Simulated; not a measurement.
Reaction (cleavage of the Ga–Si bond): `[CH3][Ga]([F])[SiH3]` + H₂Se → `[CH3][Ga]([F])[SeH]` + SiH₄

Computed with an electronic-structure code on PBE0-D4/def2-TZVP structures; ΔE is electronic, products minus reactants. CCSD(T)/CBS is the MP2 limit (def2-TZVPP, def2-QZVPP) plus CCSD(T) − MP2 in def2-TZVPP, frozen cores. This one scheme is used for every species. Functionals use def2-TZVPP. For Ga, Se outer-core shells are correlated without core-valence functions, which leaves a few kJ/mol of doubt a bond. Scalar relativity is left out up to krypton. Each species was taken in one conformer, which may not be the lowest.

```csv
level,ΔE (kJ/mol)
PBE-D4,-81.2
r2SCAN-D4,-91.4
r2SCANh,-92.6
CCSD(T)/def2-TZVPP,-94.0
```

(1) What does CCSD(T)/CBS give? (Estimate.)

Largest T1 diagnostic among the species: 0.014.

Answers

(1) Computed: -93.3 kJ/mol. The listed levels differ from it by 12.1, 1.9, 0.7, -0.7 kJ/mol.

Leaving LDA and LC-ωPBE aside and taking each functional with its dispersion term where it has one, the values, not all of them listed here, spread over 15.9 kJ/mol, from BHLYP-D4 to PBE-D4. From PBE to PBE0 (25 % exact exchange), in def2-TZVPP and without D4, ΔE moves by −5.5 kJ/mol. In def2-TZVPP, CCSD(T) changes the Hartree–Fock value by +12.2 kJ/mol (the triples alone add +0.2 kJ/mol) and MP2 changes it by +3.4 kJ/mol.

CCSD(T)/CBS has its own doubt, a few kJ/mol and more with outer-core shells, so smaller differences from it don't rank the levels.

Wall times of runs on species here (3 to 10 atoms): PBE-D4/def2-TZVPP single point (4 runs), 0.6 to 5.5 s each on 2 to 4 threads; PBE0-D4/def2-TZVP vibrational analysis (4 runs), 4.5 s to 2.2 min each on 2 to 4 threads, plus one NVIDIA H100 GPU for one of the runs. The processor was AMD EPYC 7R13 (where recorded). Some hosts and some GPUs were shared, and the program was a development build.
